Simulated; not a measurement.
C4H10FGa, SMILES `C[CH2][Ga]([F])[CH2]C`, charge 0, multiplicity 1.

Task: Give a relaxed structure at PBE0-D4/def2-TZVP. (Best estimate.)

Result: Computed: 
Z-matrix (Å, degrees):
```
C
C 1 1.524
H 1 1.094 2 111.4
H 1 1.092 2 111.6 3 120.2
H 1 1.092 2 111.6 3 -120.5
Ga 2 1.967 1 114.5 3 178.0
H 2 1.097 1 110.8 3 57.1
H 2 1.096 1 111.2 3 -59.4
C 6 1.967 2 135.2 1 171.3
F 6 1.778 2 112.4 1 -8.6
C 9 1.525 6 114.5 2 171.1
H 9 1.097 6 106.8 2 -65.8
H 9 1.095 6 107.9 2 46.7
H 11 1.092 9 111.6 6 -61.8
H 11 1.092 9 111.6 6 57.4
H 11 1.094 9 111.4 6 177.9
```
Point group C2.
This is one stationary point; other conformers may exist.

Wall time of a run on this molecule (16 atoms): PBE0-D4/def2-TZVP vibrational analysis, 9.2 min. It ran on 4 threads of Arm Neoverse V2. The host was shared, and the program was a development build.
